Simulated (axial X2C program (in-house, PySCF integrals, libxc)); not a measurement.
Working with the constants of AtCl⁻

A bond curve at the PBE0 level, with spin–orbit coupling, was computed with an axial X2C code built on PySCF integrals (basis At dyall-acv3z [13s15p11d6f1g], Cl dyall-av3z [9s8p3d2f] (cores contracted in-house)) for the state Ω = 1/2 (⟨Sz⟩ = 0.36, ⟨Lz⟩ = 0.14 at PBE0). Its fit gives Re = 3.0217 Å, ωe = 144.5 cm⁻¹, ωexe = 1.04 cm⁻¹ and αe = 4.778e-04 cm⁻¹; the masses are 209.9871 and 34.9689 u. Two-component means X2C with spin–orbit coupling and atomic mean-field Coulomb and Gaunt terms.

(1) Find the reduced mass, Be and the force constant.

(2) A Morse curve ties αe to the other constants (Pekeris). How well does that hold?

(3) Where do the fundamental and the first overtone lie?

(4) Estimate the centrifugal constant by the Kratzer relation.

(5) Estimate De from a Morse curve and compare with the computed well depth of 0.857 eV to At + Cl-.

One determinant describes the state; a PBE0 search over occupations chose it and may have missed a lower one. De is counted from the lowest determinant-based energies of the atoms at the same level, without counterpoise correction. Density functionals use the spin component along the axis (collinear). Without a current term, density functionals place determinants with orbital angular momentum somewhat too high.

Results:

(1) From the PBE0 values: μ = 29.9769 u. Be = 16.8576/(μ Re²) = 0.06159 cm⁻¹. k = 5.8918×10⁻⁷ μ ωe² = 0.369 mdyn/Å.

(2) αe(Morse) = 6Be²/ωe × (√(ωexe/Be) − 1) = 4.897e-04 cm⁻¹; the PBE0 curve gives 4.778e-04 cm⁻¹, a ratio of 1.02.

(3) ν(1←0) = ωe − 2ωexe = 142.4 cm⁻¹; ν(2←0) = 2ωe − 6ωexe = 282.8 cm⁻¹.

(4) D = 4Be³/ωe² = 4.48e-08 cm⁻¹.

(5) De(Morse) = ωe²/(4ωexe) = 0.622 eV against 0.857 eV computed, a ratio of 0.73. The extrapolation falls short: long-range attraction (ionic or ion–induced dipole) or a change of character along the curve can cause this.

Time and hardware: the calculation behind this (2 atoms in its input) took 7.5 s on one thread of Arm Neoverse V2. The host was shared, so the time is rough.
